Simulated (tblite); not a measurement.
Species: C₅H₄N₃ (doublet state).
Cartesian coordinates in Å at the GFN2-xTB level; atoms count from 1:
```
atom  x, y, z in Å
C1    -1.122   -1.318    0.085
N2    -0.126   -0.441    0.002
C3     1.216   -0.690   -0.134
C4     1.840    0.529   -0.174
N5     0.940    1.533   -0.067
C6    -0.237    0.956    0.038
C7    -1.470    1.599    0.169
N8    -2.499    2.099    0.279
H9    -2.128   -0.959    0.192
H10   -0.904   -2.368    0.046
H11    1.604   -1.685   -0.189
H12    2.885    0.744   -0.273
```

Level: GFN2-xTB in tblite, geometry and Hessian alike; calculated harmonic values, unscaled, isolated species. The method is semi-empirical: single wavenumbers can be off by several per cent or more. One conformer, not necessarily the lowest. Open shells enter through the occupations alone, without spin polarisation, and single modes of such species can be off by tens of per cent.

Harmonic wavenumbers (cm⁻¹): 140.5, 142.8, 254.4, 351.8, 413.7, 473.2, 540.7, 582.4, 589.1, 616.0, 653.1, 739.5, 771.9, 834.1, 868.4, 999.5, 1061.8, 1111.1, 1201.3, 1265.0, 1316.6, 1367.3, 1435.5, 1488.9, 1509.9, 2347.3, 3135.8, 3176.2, 3188.6, 3193.6.

A = 4090, B = 2073, C = 1376 MHz; mass 106.041 u (most abundant isotopes); point group Cs, symmetry number 1; spin multiplicity 2.

Problem. What is the zero-point energy?

Solution. ½Σν̃ = 17885 cm⁻¹ = 213.95 kJ/mol.

Problem. Give the ideal-gas entropy at 273.15 K and 1 bar in the rigid-rotor, harmonic-oscillator model (classical rotation).

Solution. Translation 165.20, rotation 114.86, vibration 50.02, spin (R ln 2) 5.76: S = 335.8 J/(mol K).

Problem. And Cp and H(273.15 K) − H(0)?

Solution. Cp = 107.18 J/(mol K), of which vibrations give 73.92 (their classical limit is 30 R = 249.4); H(273.15 K) − H(0) = 17.59 kJ/mol without the zero-point energy, 8.51 from vibrations.

Problem. Blend soft modes into free rotors: weight 1/[1 + (100 cm⁻¹/ν̃)⁴] for the oscillator and the rest for a rotor with moment μB/(μ + B), μ = h/(8π²ν), B = 10⁻⁴⁴ kg m². What vibrational entropy results?

Solution. 49.77 J/(mol K) in place of 50.02, which changes −T·S at 273.15 K by +0.07 kJ/mol.

Problem. How do the functions run with temperature in this model?

Solution. 
```tsv
T (K)	S (J/(mol K))	Cp (J/(mol K))	H − H(0) (kJ/mol)	G − H(0) (kJ/mol)	ln q(vib)
100	261.5	51.4	3.97	-22.18	0.32
200	306.4	83.0	10.63	-50.64	1.33
300	346.3	115.6	20.58	-83.30	2.64
500	417.9	165.5	49.07	-159.91	5.67
800	506.0	208.0	105.79	-299.04	10.28
1000	554.4	225.1	149.21	-405.20	13.17
```

q(vib) and H(0) count from the zero-point level.

Hindered rotation and anharmonicity are outside this model. Other conformers, if any are populated, would add a mixing term that is left out.

On one thread of an Arm Neoverse N1, shared host with 32 logical CPUs at a one-minute load of 20, this took 0.43 s wall. The figure is for the frequency step alone.
